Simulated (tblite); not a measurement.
Species: C7H15PSi.
Cartesian coordinates in Å at the GFN2-xTB level; atoms count from 1:
```xyz
24
C7H15PSi angstrom
C      0.758    2.221    1.938
C      0.621    1.537    0.958
P      0.464    0.691   -0.584
C      1.659   -0.678   -0.216
Si     3.435   -0.031   -0.453
C     -1.222   -0.128   -0.265
C     -1.284   -0.931    1.030
C     -1.519   -1.027   -1.465
C     -2.234    1.017   -0.219
H      0.871    2.782    2.820
H      1.468   -1.486   -0.924
H      1.507   -1.059    0.795
H      3.676    1.100    0.444
H      3.600    0.381   -1.848
H      4.363   -1.124   -0.143
H     -0.965   -0.325    1.877
H     -0.655   -1.818    0.976
H     -2.308   -1.258    1.210
H     -0.811   -1.852   -1.521
H     -1.457   -0.458   -2.392
H     -2.521   -1.447   -1.387
H     -3.249    0.629   -0.140
H     -2.043    1.662    0.638
H     -2.166    1.622   -1.123
```

All values are computed: GFN2-xTB (tblite) harmonic vibrations without scaling, gas phase. This tight-binding method is rough: wavenumbers can miss measured ones by several per cent, in bad cases by 10 to 20. Modes of hydrogen on silicon can be 10 to 20 % off. One conformer, not necessarily the lowest.

Harmonic wavenumbers (cm⁻¹): 53.0, 54.2, 93.4, 106.4, 110.7, 147.1, 182.3, 196.4, 225.6, 232.3, 261.7, 273.1, 311.2, 351.5, 365.9, 395.5, 415.1, 503.7, 525.9, 599.5, 636.3, 659.5, 666.0, 713.8, 748.3, 771.7, 780.5, 783.1, 794.9, 852.1, 959.4, 963.8, 964.5, 1015.8, 1023.9, 1027.5, 1110.1, 1195.6, 1225.7, 1233.7, 1402.1, 1404.3, 1413.4, 1425.4, 1487.4, 1490.3, 1491.2, 1503.3, 1505.8, 1510.0, 2188.7, 2240.0, 2263.1, 2274.6, 2959.4, 2965.4, 2997.5, 3000.9, 3004.1, 3006.6, 3010.1, 3014.9, 3017.5, 3022.3, 3024.6, 3363.5.

A = 1655, B = 791.9, C = 639.1 MHz; mass 158.068 u (most abundant isotopes); point group C1, symmetry number 1.

Q: Zero-point energy?

A: Half the sum of the wavenumbers: 41759 cm⁻¹ = 499.54 kJ/mol.

Q: What is S at 298.15 K and 1 bar for an ideal gas of classical rigid rotors and harmonic oscillators?

A: Translation 172.00, rotation 126.90, vibration 186.25: S = 485.2 J/(mol K).

Q: And Cp and H(298.15 K) − H(0)?

A: Cp = 222.63 J/(mol K), of which vibrations give 189.37 (their classical limit is 66 R = 548.8); H(298.15 K) − H(0) = 39.49 kJ/mol without the zero-point energy, 29.58 from vibrations.

Q: Which modes carry the vibrational entropy at 298.15 K?

A: 53.0 cm⁻¹: 19.67; 54.2 cm⁻¹: 19.49; 93.4 cm⁻¹: 15.01; 106.4 cm⁻¹: 13.95; 110.7 cm⁻¹: 13.63; 147.1 cm⁻¹: 11.34 J/(mol K); the other 60 give 93.17 together.

Q: How do the functions run with temperature in this model?

A: 
```csv
T (K),S (J/(mol K)),Cp (J/(mol K)),H − H(0) (kJ/mol),G − H(0) (kJ/mol),ln q(vib)
150,364.0,137.8,12.64,-41.95,4.44
250,448.3,196.4,29.40,-82.67,8.53
400,557.7,272.2,64.77,-158.32,14.48
600,683.1,346.6,127.10,-282.74,21.93
900,838.7,420.6,243.03,-511.84,32.03
```

q(vib) and H(0) count from the zero-point level.

Q: What must be added to the electronic energy to get the Gibbs energy at 298.15 K and 1 bar?

A: ZPE + [H(298.15 K) − H(0)] − T·S = 499.54 + 39.49 − 144.65 = 394.38 kJ/mol.

Q: Blend soft modes into free rotors: weight 1/[1 + (100 cm⁻¹/ν̃)⁴] for the oscillator and the rest for a rotor with moment μB/(μ + B), μ = h/(8π²ν), B = 10⁻⁴⁴ kg m². What vibrational entropy results?

A: 173.49 J/(mol K) in place of 186.25, which changes −T·S at 298.15 K by +3.80 kJ/mol.

Hindered rotation and anharmonicity are outside this model. Other conformers, if any are populated, would add a mixing term that is left out. The structure is chiral; the term R ln 2 for an equal mix with its mirror image is left out.

Cost: the GFN2-xTB harmonic vibrations run behind this (24 atoms in its input) took 2.4 s of wall time on one thread of Intel Xeon Platinum 8259CL. The host was shared with other jobs, which can slow a run.
